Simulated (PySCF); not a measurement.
At⁸⁴⁺ (astatine, charge +84) across methods

1s1, 2S determinant. Computed with PySCF 2.14 in an even-tempered Gaussian basis (15 s from 290 bohr⁻², ratio 2.2; 7 p from 430 bohr⁻², ratio 2.4; 4 d from 1300 bohr⁻², ratio 2.4; 3 f from 1900 bohr⁻², ratio 2.4; 3 g from 2900 bohr⁻², ratio 2.4), with no relativity, point nucleus.

```
method  E (hartree)  mean ε 1s α (eV)  Σ⟨r²⟩ (bohr²)   ⟨S²⟩
  PBE0     -3612.09          -97893.6      0.0004155  0.750
   M06     -3612.46          -97895.0      0.0004154  0.750
  TPSS     -3612.50          -97801.9      0.0004154  0.750
r2SCAN     -3612.50          -97822.8      0.0004154  0.750
   PBE     -3611.95          -97757.7      0.0004156  0.750
   UHF  -3612.49845          -98301.1      0.0004152  0.750
```

Task: Estimate the same row for LDA.

Result: E (hartree) = -3608.80; mean ε 1s α (eV) = -97684.8; Σ⟨r²⟩ (bohr²) = 0.0004159; ⟨S²⟩ = 0.750.

A non-relativistic calculation at this Z misses sizeable relativistic shifts. For one electron the Hartree and exchange-correlation energies should cancel; what remains is the self-interaction error.
